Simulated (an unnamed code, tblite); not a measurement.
Removing and adding an electron: AlMe2(SiH3) (C2H9AlSi). Charge 0, multiplicity 1. Geometry: PBE0-D4/def2-SVP. The unnamed code, gas phase; energy differences of separate SCF runs; the oxidised species was run as a doublet alone; the reduced species was run as a doublet alone.

Cartesian coordinates in Å:
```
Al -0.174 -0.090 0.019
C -0.958 -0.083 1.815
H -1.987 -0.477 1.840
H -0.966 0.930 2.252
H -0.350 -0.703 2.499
C -1.077 -1.011 -1.456
H -2.060 -0.545 -1.650
H -1.286 -2.062 -1.187
H -0.515 -1.010 -2.403
Si 1.972 1.066 -0.357
H 3.046 0.117 -0.806
H 2.494 1.761 0.866
H 1.860 2.108 -1.433
```

The xTB rows come from tblite.

```
              level  −HOMO (eV)  vertical IE (eV)  −LUMO (eV)  vertical EA (eV)  HOMO–LUMO gap (eV)  IE − EA (eV)                       remarks
           GFN1-xTB       10.49             12.84        6.57                 –                3.92             –                             –
  PBE-D4/def2-TZVPD        6.07                 –        2.14              0.05                3.92             –  HOMO above zero (-1 doublet)
r2SCAN-D4/def2-TZVP        6.28              8.89        1.89                 –                4.39             –                             –
 PBE0-D4/def2-TZVPD        7.14                 –        1.38             -0.01                5.76             –  HOMO above zero (-1 doublet)
```

(1) Estimate the rows for GFN2-xTB, PBE-D4/def2-TZVP, r2SCAN-D4/def2-TZVPD, PBE0-D4/def2-TZVP.

Answers

(1) 
```tsv
level	−HOMO (eV)	vertical IE (eV)	−LUMO (eV)	vertical EA (eV)	HOMO–LUMO gap (eV)	IE − EA (eV)	remarks
GFN2-xTB	9.09	11.79	5.48	2.91	3.61	8.88	–
PBE-D4/def2-TZVP	6.05	8.80	2.13	–	3.92	–	–
r2SCAN-D4/def2-TZVPD	6.28	–	1.89	0.04	4.39	–	HOMO above zero (-1 doublet)
PBE0-D4/def2-TZVP	7.13	9.02	1.37	–	5.76	–	–
```

   A HOMO above zero means that the electron is unbound at that level or that self-interaction error raises the level; the energy of removing that electron tells which. Raw xTB energy differences between charge states are shifted by several eV; the methods need an empirical correction for them. A negative affinity means that the extra electron isn't bound; its size then hangs on the basis.

Timing: runs behind this (inputs of 13 atoms), wall time on Arm Neoverse V1. For example: PBE0-D4/def2-TZVP single point in the unnamed code (2 runs), 2.1 to 4.4 s each on 4 threads; r2SCAN-D4/def2-TZVP single point in the unnamed code (2 runs), 2.8 to 6 s each on 4 threads; r2SCAN-D4/def2-TZVPD single point in the unnamed code (2 runs), 4.5 to 9 s each on 4 threads. The times give a sense of scale, and aren't a controlled comparison. The hosts were shared with other jobs. The unnamed code was a development build.
